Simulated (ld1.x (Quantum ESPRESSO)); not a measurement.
Building the TM potential for radium (Ra) (BP86, scalar-relativistic).

The input file (ld1.x (Quantum ESPRESSO) 7.5):

```
&input
   title='Ra', zed=88., rel=1, dft='BP', iswitch=3,
   config='[Rn] 6d0 7s1 7p1',
   nld=3, rlderiv=4.55, eminld=-3.0, emaxld=5.0, deld=0.02
 /
 &inputp
   pseudotype=2, tm=.true., lloc=0,
   nlcc=.true., new_core_ps=.true., rcore=1.45,
   file_pseudopw='Ra.UPF', file_wfcaegen='ae.wfc', file_wfcncgen='nc.wfc', file_beta='beta', file_chi='chi'
 /
3
6P  2  1   6.00   0.00  2.40  2.40  0.0
6D  3  2   0.00   0.00  4.20  4.20  0.0
7S  1  0   1.00   0.00  4.20  4.20  0.0
 &test
   configts(1)='6p6 6d0 7s1 7p1'
 /
```

Command:

```bash
ld1.x < Ra.in > Ra.out
```

Resulting log (shortened: banner, matrices, multipoles, cross overlaps and the repeated all-electron block are left out):

```
Program LD1 v.7.5
     --------------------------- All-electron run ----------------------------

     Ra
     scalar relativistic calculation

     atomic number is 88.00
     dft =BP   lsd =0 sic =0 latt =0  beta=0.20 tr2=1.0E-14
     Exchange-correlation= BP
                           (   1   1   1   1   0   0   0)
     mesh =1287 r(mesh) =  99.25211 a.u. xmin = -7.00 dx = 0.01250
     1 Ry =  13.60569312 eV, c = 137.03599908

     n l     nl                  e(Ry)          e(Ha)          e(eV)
     1 0     1S 1( 2.00)     -7662.7333     -3831.3667   -104256.7979
     2 0     2S 1( 2.00)     -1408.2857      -704.1429    -19160.7036
     2 1     2P 1( 6.00)     -1186.0231      -593.0116    -16136.6665
     3 0     3S 1( 2.00)      -349.4198      -174.7099     -4754.0983
     3 1     3P 1( 6.00)      -287.0097      -143.5049     -3904.9664
     4 0     4S 1( 2.00)       -85.8101       -42.9050     -1167.5054
     4 1     4P 1( 6.00)       -65.4003       -32.7001      -889.8157
     3 2     3D 1(10.00)      -229.2783      -114.6391     -3119.4898
     5 0     5S 1( 2.00)       -17.9333        -8.9667      -243.9954
     5 1     5P 1( 6.00)       -11.8421        -5.9210      -161.1195
     4 2     4D 1(10.00)       -43.6477       -21.8238      -593.8568
     6 0     6S 1( 2.00)        -2.6799        -1.3399       -36.4616
     5 2     5D 1(10.00)        -5.1946        -2.5973       -70.6766
     4 3     4F 1(14.00)       -20.1425       -10.0713      -274.0532
     6 1     6P 1( 6.00)        -1.3235        -0.6617       -18.0069
     6 2     6D 1( 0.00)        -0.1715        -0.0858        -2.3339
     7 0     7S 1( 1.00)        -0.3062        -0.1531        -4.1656
     7 1     7P 1( 1.00)        -0.1249        -0.0624        -1.6988

     final scf error:  8.4E-15 reached in  36 iterations

     Etot =  -49953.662427 Ry,  -24976.831214 Ha, -679654.201351 eV

     Ekin =   57800.484061 Ry,   28900.242031 Ha,  786415.648495 eV
     Encl = -125672.945826 Ry,  -62836.472913 Ha,-1709867.534773 eV
     Eh   =   18796.420533 Ry,    9398.210266 Ha,  255738.329581 eV
     Exc  =    -877.621195 Ry,    -438.810597 Ha,  -11940.644654 eV

     normalization and overlap integrals

     s(1S/1S) =  1.000000  <r> =   0.0145  <r2> =    0.0003  r(max) =   0.0087
     s(2S/2S) =  1.000000  <r> =   0.0612  <r2> =    0.0044  r(max) =   0.0516
     s(2P/2P) =  1.000000  <r> =   0.0564  <r2> =    0.0039  r(max) =   0.0438
     s(3S/3S) =  1.000000  <r> =   0.1578  <r2> =    0.0285  r(max) =   0.1455
     s(3P/3P) =  1.000000  <r> =   0.1611  <r2> =    0.0301  r(max) =   0.1474
     s(4S/4S) =  1.000000  <r> =   0.3437  <r2> =    0.1333  r(max) =   0.3239
     s(4P/4P) =  1.000000  <r> =   0.3687  <r2> =    0.1543  r(max) =   0.3448
     s(3D/3D) =  1.000000  <r> =   0.1463  <r2> =    0.0250  r(max) =   0.1207
     s(5S/5S) =  1.000000  <r> =   0.7313  <r2> =    0.5977  r(max) =   0.6857
     s(5P/5P) =  1.000000  <r> =   0.8255  <r2> =    0.7651  r(max) =   0.7673
     s(4D/4D) =  1.000000  <r> =   0.3842  <r2> =    0.1700  r(max) =   0.3491
     s(6S/6S) =  1.000000  <r> =   1.6719  <r2> =    3.1265  r(max) =   1.5071
     s(5D/5D) =  1.000000  <r> =   0.9958  <r2> =    1.1297  r(max) =   0.8804
     s(4F/4F) =  1.000000  <r> =   0.3877  <r2> =    0.1772  r(max) =   0.3081
     s(6P/6P) =  1.000000  <r> =   2.0873  <r2> =    4.9152  r(max) =   1.8407
     s(6D/6D) =  1.000000  <r> =   3.9796  <r2> =   18.9945  r(max) =   2.9232
     s(7S/7S) =  1.000000  <r> =   4.6045  <r2> =   23.9277  r(max) =   3.9955
     s(7P/7P) =  1.000000  <r> =   6.5221  <r2> =   47.9799  r(max) =   5.5994

     ------------------------ End of All-electron run ------------------------

     --------------------- Generating NC pseudopotential ---------------------

      Generating local pot.: lloc=0, matching radius rcloc =   4.2000

      Computing core charge for nlcc:

       r > 1.45 : true rho core
      Core charge pseudized with two Bessel functions
      Integrated core pseudo-charge :  21.15

      Wfc   6P  rcut= 2.393  Using Troullier-Martins method

      Wfc   6D  rcut= 4.148  Using Troullier-Martins method

     ------------------- End of pseudopotential generation -------------------

     Computing logarithmic derivative in   4.55594
     Computing logarithmic derivative in   4.55594
     Computing the partial wave expansion
       no projector for channel:   0
     R is outside the sphere for l=    1 j= 0.00
     R is outside the sphere for l=    2 j= 0.00

     ---------------------- Testing the pseudopotential ----------------------

     Ra
     scalar relativistic calculation

     atomic number is 88.00   valence charge is  8.00
     dft =BP   lsd =0 sic =0 latt =0  beta=0.20 tr2=1.0E-14
     mesh =1287 r(mesh) =  99.25211 xmin = -7.00 dx = 0.01250

     n l     nl             e AE (Ry)        e PS (Ry)    De AE-PS (Ry)
     2 1     6P   1( 6.00)       -1.32348       -1.32349        0.00000
     3 2     6D   1( 0.00)       -0.17154       -0.17154        0.00000
     1 0     7S   1( 1.00)       -0.30617       -0.30617        0.00000
     3 1     7P   1( 1.00)       -0.12486       -0.11023       -0.01463  !

     eps = 8.7E-15  iter = 16

     Etot =  -49953.662427 Ry,  -24976.831214 Ha, -679654.201351 eV
     Etotps =   -68.165617 Ry,     -34.082808 Ha,    -927.440461 eV

     Ekin =       8.259760 Ry,       4.129880 Ha,     112.379755 eV
     Encl =     -33.558879 Ry,     -16.779439 Ha,    -456.591805 eV
     Ehrt =      20.884565 Ry,      10.442282 Ha,     284.148982 eV
     Ecxc =     -46.253033 Ry,     -23.126517 Ha,    -629.304574 eV
     (Ecc =     -39.716550 Ry,     -19.858275 Ha,    -540.371194 eV)
     Epseu=     -17.498030 Ry,      -8.749015 Ha,    -238.072820 eV

     ---------------------- End of pseudopotential test ----------------------
```

ld1.x takes every shell without a wave as core, so the model core holds the 7p electrons as well and exchange and correlation see them twice. This cancels in the reference configuration, but the file is broken for other ones, and its errors say nothing about a proper core correction.

Generation and configuration tests took about 2.6 s on one core of a shared server CPU.

Transferability test of the new file with ld1.x, input:

```
&input
   title='Ra', zed=88., rel=1, dft='BP', iswitch=2,
   config='[Rn] 6d0 7s1 7p1'
 /
 &test
   file_pseudo='Ra.UPF', nconf=8,
   configts(1)='6p6 6d0 7s1 7p1',
   configts(2)='6p6 6d0 7s2 7p0',
   configts(3)='6p6 6d0 7s1 7p0',
   configts(4)='6p6 6d0 7s0 7p0',
   configts(5)='6p6 6d1 7s0 7p0',
   configts(6)='6p6 6d0 7s0 7p2',
   configts(7)='6p6 6d0.5 7s1.5 7p0',
   configts(8)='6p5 6d0 7s2 7p0'
 /
```

```bash
ld1.x < Ra.test.in > Ra.test.out
```

Pseudopotential blocks of its output, shortened (energy terms left out; the distinct warnings before each block abridged to one line each):

```
     ---------------------- Testing the pseudopotential ----------------------

     n l     nl             e AE (Ry)        e PS (Ry)    De AE-PS (Ry)
     2 1     6P   1( 6.00)       -1.32348       -1.32349        0.00000
     3 2     6D   1( 0.00)       -0.17154       -0.17154        0.00000
     1 0     7S   1( 1.00)       -0.30617       -0.30617        0.00000
     3 1     7P   1( 1.00)       -0.12486       -0.11023       -0.01463  !

     eps = 1.2E-15  iter = 17

     Etot =  -49953.662427 Ry,  -24976.831214 Ha, -679654.201352 eV
     Etotps =   -68.165616 Ry,     -34.082808 Ha,    -927.440453 eV

     ---------------------- End of pseudopotential test ----------------------

          Warning: n=2, l=1 expected 0 nodes, found 1
     ---------------------- Testing the pseudopotential ----------------------

     n l     nl             e AE (Ry)        e PS (Ry)    De AE-PS (Ry)
     2 1     6P   1( 6.00)       -1.22531       -1.21492       -0.01040  !
     3 2     6D   1( 0.00)       -0.10538       -0.09790       -0.00748  !
     1 0     7S   1( 2.00)       -0.25122       -0.24438       -0.00683  !
     3 1     7P   1( 0.00)       -0.07929       -0.07048       -0.00881  !

     eps = 3.8E-15  iter =  9

     Etot =  -49953.838432 Ry,  -24976.919216 Ha, -679656.596016 eV
     Etotps =   -68.350480 Ry,     -34.175240 Ha,    -929.955660 eV
     dEtot_ae =      -0.176005 Ry
     dEtot_ps =      -0.184864 Ry,   Delta E=       0.008860 Ry

     ---------------------- End of pseudopotential test ----------------------

          ---------------------- Testing the pseudopotential ----------------------

     n l     nl             e AE (Ry)        e PS (Ry)    De AE-PS (Ry)
     2 1     6P   1( 6.00)       -1.64015       -1.62436       -0.01578  !
     3 2     6D   1( 0.00)       -0.46183       -0.45466       -0.00716  !
     1 0     7S   1( 1.00)       -0.58033       -0.57924       -0.00109
     3 1     7P   1( 0.00)       -0.35015       -0.34248       -0.00767  !

     eps = 1.1E-15  iter =  9

     Etot =  -49953.425739 Ry,  -24976.712870 Ha, -679650.981050 eV
     Etotps =   -67.942092 Ry,     -33.971046 Ha,    -924.399247 eV
     dEtot_ae =       0.236688 Ry
     dEtot_ps =       0.223525 Ry,   Delta E=       0.013163 Ry

     ---------------------- End of pseudopotential test ----------------------

          ---------------------- Testing the pseudopotential ----------------------

     n l     nl             e AE (Ry)        e PS (Ry)    De AE-PS (Ry)
     2 1     6P   1( 6.00)       -2.11467       -2.09089       -0.02378  !
     3 2     6D   1( 0.00)       -0.85682       -0.85734        0.00052
     1 0     7S   1( 0.00)       -0.91357       -0.94041        0.02684  !
     3 1     7P   1( 0.00)       -0.62143       -0.64468        0.02325  !

     eps = 3.5E-16  iter =  7

     Etot =  -49952.675706 Ry,  -24976.337853 Ha, -679640.776326 eV
     Etotps =   -67.182872 Ry,     -33.591436 Ha,    -914.069540 eV
     dEtot_ae =       0.986721 Ry
     dEtot_ps =       0.982744 Ry,   Delta E=       0.003977 Ry

     ---------------------- End of pseudopotential test ----------------------

          ---------------------- Testing the pseudopotential ----------------------

     n l     nl             e AE (Ry)        e PS (Ry)    De AE-PS (Ry)
     2 1     6P   1( 6.00)       -1.57223       -1.55635       -0.01589  !
     3 2     6D   1( 1.00)       -0.41484       -0.41591        0.00106
     1 0     7S   1( 0.00)       -0.53914       -0.55008        0.01094  !
     3 1     7P   1( 0.00)       -0.31833       -0.32813        0.00980  !

     eps = 4.0E-16  iter =  9

     Etot =  -49953.304320 Ry,  -24976.652160 Ha, -679649.329060 eV
     Etotps =   -67.812484 Ry,     -33.906242 Ha,    -922.635846 eV
     dEtot_ae =       0.358107 Ry
     dEtot_ps =       0.353132 Ry,   Delta E=       0.004975 Ry

     ---------------------- End of pseudopotential test ----------------------

          ---------------------- Testing the pseudopotential ----------------------

     n l     nl             e AE (Ry)        e PS (Ry)    De AE-PS (Ry)
     2 1     6P   1( 6.00)       -1.41197       -1.42677        0.01480  !
     3 2     6D   1( 0.00)       -0.22820       -0.23897        0.01078  !
     1 0     7S   1( 0.00)       -0.35014       -0.35830        0.00816  !
     3 1     7P   1( 2.00)       -0.15851       -0.14325       -0.01526  !

     eps = 7.3E-15  iter = 17

     Etot =  -49953.475695 Ry,  -24976.737848 Ha, -679651.660737 eV
     Etotps =   -67.959637 Ry,     -33.979818 Ha,    -924.637960 eV
     dEtot_ae =       0.186732 Ry
     dEtot_ps =       0.205979 Ry,   Delta E=      -0.019248 Ry

     ---------------------- End of pseudopotential test ----------------------

          ---------------------- Testing the pseudopotential ----------------------

     n l     nl             e AE (Ry)        e PS (Ry)    De AE-PS (Ry)
     2 1     6P   1( 6.00)       -1.20808       -1.19662       -0.01146  !
     3 2     6D   1( 0.50)       -0.09734       -0.09123       -0.00612  !
     1 0     7S   1( 1.50)       -0.24473       -0.23979       -0.00494
     3 1     7P   1( 0.00)       -0.07787       -0.07037       -0.00750  !

     eps = 3.2E-15  iter = 12

     Etot =  -49953.765215 Ry,  -24976.882608 Ha, -679655.599859 eV
     Etotps =   -68.276693 Ry,     -34.138347 Ha,    -928.951735 eV
     dEtot_ae =      -0.102788 Ry
     dEtot_ps =      -0.111077 Ry,   Delta E=       0.008289 Ry

     ---------------------- End of pseudopotential test ----------------------

          ---------------------- Testing the pseudopotential ----------------------

     n l     nl             e AE (Ry)        e PS (Ry)    De AE-PS (Ry)
     2 1     6P   1( 5.00)       -1.86446       -1.86900        0.00454
     3 2     6D   1( 0.00)       -0.59064       -0.58252       -0.00811  !
     1 0     7S   1( 2.00)       -0.67382       -0.66086       -0.01296  !
     3 1     7P   1( 0.00)       -0.40817       -0.37658       -0.03159  !

     eps = 2.3E-15  iter =  9

     Etot =  -49952.301644 Ry,  -24976.150822 Ha, -679635.686952 eV
     Etotps =   -66.814560 Ry,     -33.407280 Ha,    -909.058394 eV
     dEtot_ae =       1.360783 Ry
     dEtot_ps =       1.351056 Ry,   Delta E=       0.009727 Ry

     ---------------------- End of pseudopotential test ----------------------
```
